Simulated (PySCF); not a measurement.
Job file and geometry (Å, from GFN2-xTB) of an NMR shielding run on SMILES CC1(S[Si](C)(N)N)CC1, C₅H₁₄N₂SSi, GIAO PBE0/pcSseg-1 NMR shielding, non-relativistic, gas phase (PySCF 2.14.0, density-fitted response routines); density fitting, a coarse starting grid and PySCF grid level 2 are the driver's defaults:

```
$ OMP_NUM_THREADS=1 python probes_run.py task.json out

{"job": {"kind": "nmr", "xc": "PBE0", "basis": "pcSseg-1"}, "charge": 0, "multiplicity": 1}
C      2.169858    -0.298308     0.145236
C      1.282461     0.813883    -0.347363
S      0.036167     0.281060    -1.549698
Si    -1.323497    -0.934398    -0.362321
C     -1.814009    -0.122494     1.275371
N     -2.771964    -1.209337    -1.271393
N     -0.458743    -2.388863    -0.015791
C      0.915718     1.944540     0.564116
C      1.860003     2.176616    -0.579140
H      2.670224    -0.774300    -0.696727
H      2.925234     0.094756     0.823193
H      1.581187    -1.051744     0.665655
H     -0.951015     0.026102     1.914787
H     -2.283837     0.843049     1.120592
H     -2.519471    -0.751781     1.806020
H     -2.674055    -1.611999    -2.190747
H     -3.452861    -0.467677    -1.310913
H     -0.936048    -3.109788     0.500665
H      0.093512    -2.801187    -0.751217
H     -0.075090     2.365995     0.488567
H      1.312564     1.933468     1.569318
H      2.908344     2.324700    -0.364925
H      1.500565     2.744691    -1.423204
```

**Question.** Write the output of this run.

**Answer.** 
```
coarse grid: 19488 points
cycle   1  E = -995.3768692857  dE =  1.019e+00  |g| = 6.830e-01  |ddm| = 4.315e+00
cycle   2  E = -995.3456545194  dE =  3.121e-02  |g| = 7.992e-01  |ddm| = 1.216e+00
cycle   3  E = -995.4854370024  dE = -1.398e-01  |g| = 7.473e-02  |ddm| = 6.795e-01
cycle   4  E = -995.4866656641  dE = -1.229e-03  |g| = 2.955e-02  |ddm| = 1.171e-01
cycle   5  E = -995.4868604611  dE = -1.948e-04  |g| = 3.792e-03  |ddm| = 3.045e-02
cycle   6  E = -995.4868631272  dE = -2.666e-06  |g| = 2.079e-03  |ddm| = 6.965e-03
final grid: 176904 points
cycle   7  E = -995.5352729109  dE = -4.788e-05  |g| = 1.283e-02  |ddm| = 3.977e-02
cycle   8  E = -995.5352437623  dE =  2.915e-05  |g| = 1.693e-02  |ddm| = 2.799e-02
cycle   9  E = -995.5353121881  dE = -6.843e-05  |g| = 1.160e-03  |ddm| = 1.700e-02
cycle  10  E = -995.5353124942  dE = -3.060e-07  |g| = 3.094e-04  |ddm| = 1.516e-03
cycle  11  E = -995.5353125153  dE = -2.107e-08  |g| = 9.354e-05  |ddm| = 3.852e-04
cycle  12  E = -995.5353125172  dE = -1.972e-09  |g| = 3.090e-05  |ddm| = 1.332e-04
cycle  13  E = -995.5353125174  dE = -2.162e-10  |g| = 6.068e-06  |ddm| = 3.793e-05
converged SCF energy = -995.5353125174

GIAO shielding tensors (ppm)
atom      isotropic    diamagn.    paramagn.     s11        s22        s33       span
  0 C      156.646     247.045     -90.399    130.788    153.979    185.169     54.381
  1 C      163.041     251.607     -88.566    136.153    141.506    211.464     75.310
  2 S      521.193    1062.288    -541.094    346.483    478.904    738.192    391.709
  3 Si     347.187     880.185    -532.999    328.290    341.872    371.398     43.107
  4 C      185.976     257.225     -71.250    180.248    184.201    193.478     13.230
  5 N      227.446     318.404     -90.958    205.352    223.232    253.755     48.403
  6 N      226.145     318.406     -92.261    195.494    225.082    257.859     62.365
  7 C      166.041     252.002     -85.962    123.060    175.533    199.529     76.470
  8 C      169.122     259.382     -90.260    128.324    177.327    201.714     73.390
  9 H       30.009      30.925      -0.916     26.656     26.968     36.403      9.747
 10 H       31.362      31.724      -0.361     25.904     28.487     39.697     13.794
 11 H       28.631      32.214      -3.584     22.382     29.666     33.843     11.461
 12 H       31.128      35.330      -4.202     26.390     30.696     36.297      9.907
 13 H       31.660      33.235      -1.575     27.705     29.363     37.912     10.207
 14 H       31.464      30.244       1.220     26.902     28.500     38.988     12.086
 15 H       31.038      30.197       0.841     24.237     27.251     41.625     17.388
 16 H       31.035      31.021       0.014     24.131     27.455     41.518     17.387
 17 H       31.024      30.367       0.657     23.834     26.226     43.012     19.178
 18 H       30.900      32.412      -1.512     24.357     27.903     40.439     16.083
 19 H       31.086      33.509      -2.422     26.236     29.096     37.927     11.691
 20 H       31.130      33.004      -1.874     26.238     27.450     39.702     13.464
 21 H       31.204      33.209      -2.005     25.083     27.827     40.703     15.621
 22 H       30.932      33.638      -2.706     24.398     29.047     39.352     14.954
```

**Question.** Turn these shieldings into chemical shifts. References, each an isolated molecule treated in the same way: 13C (σref 186.93), 29Si (σref 349.16), 1H (σref 31.72) vs TMS; 33S (σref 503.73) vs CS2; 15N (σref 267.73) vs NH3.

**Answer.** Averaging equivalent atoms: C 0: 30.3; C 1: 23.9; C 7/8: 19.3; C 4: 0.9; S 2: -17; Si 3: 2.0; N 5/6: 40.9; H 9/10/11: 1.72; H 15/16/17/18: 0.72; H 19/22: 0.71; H 20/21: 0.55; H 12/13/14: 0.30 ppm. Experimental scales use liquid or dissolved standards, which lie at an offset from isolated NH3 (liquid NH3: subtract about 20 ppm).

Size and cost of the density-fitted run: 237 basis functions, 57 s wall time on 1 thread of an Arm Neoverse V2, shared host; peak memory 1.1 GiB.
